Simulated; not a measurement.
The numbers below are computed, except where a source is named.
Tl+, configuration [Hg].

Level of theory: scalar-relativistic Kohn-Sham, PBE, spin-polarised, spherical densities, point nucleus (a radial shooting solver on a logarithmic mesh with Libxc functionals).

Energy parts (hartree):
total: -20245.7559
kinetic: 22811.9855
electron-nucleus: -50478.7420
Hartree: 7799.1437
exchange-correlation: -378.1431

Orbitals (lengths in bohr, moments of r in powers of bohr; r(max) is where P^2 peaks; r(90%) holds 90 % of the orbital's charge):
| orbital | occ. | eigenvalue (hartree) | r(90%) | <r> | r(max) |
|---|---|---|---|---|---|
| 1s | 2 | -3147.435 | 0.0299 | 0.01631 | 0.01003 |
| 2s | 2 | -560.6059 | 0.107 | 0.06873 | 0.05812 |
| 2p | 6 | -482.1054 | 0.102 | 0.06235 | 0.04833 |
| 3s | 2 | -134.0158 | 0.260 | 0.1775 | 0.1639 |
| 3p | 6 | -111.4278 | 0.268 | 0.1793 | 0.1638 |
| 3d | 10 | -88.05590 | 0.252 | 0.1624 | 0.1334 |
| 4s | 2 | -30.11969 | 0.561 | 0.3916 | 0.3688 |
| 4p | 6 | -22.71747 | 0.605 | 0.4176 | 0.3890 |
| 4d | 10 | -14.04927 | 0.655 | 0.4398 | 0.3954 |
| 4f | 14 | -4.45778 | 0.745 | 0.4677 | 0.3580 |
| 5s | 2 | -5.08175 | 1.25 | 0.8771 | 0.8077 |
| 5p | 6 | -3.06449 | 1.46 | 1.008 | 0.9046 |
| 5d | 10 | -0.83623 | 2.12 | 1.383 | 1.115 |
| 6s | 2 | -0.59935 | 3.50 | 2.388 | 2.046 |
| 6p | 0 | -0.30097 | 4.88 | 3.265 | 2.704 |

The highest occupied level is 6s at -16.309 eV. The density falls to 0.001 e/bohr^3 at r = 3.95 bohr. For comparison, the ionisation energy in NIST's Atomic Spectra Database is 20.428 eV (measured). In exact Kohn-Sham theory the highest level is minus the ionisation energy, but local and semilocal functionals leave it too shallow, through self-interaction and a potential that decays too fast; potentials with the right tail come closer.

Beside tabulated values, note that scalar-relativistic runs lack spin-orbit coupling.

The calculation behind this needed 0.44 s on one thread (processor not recorded).
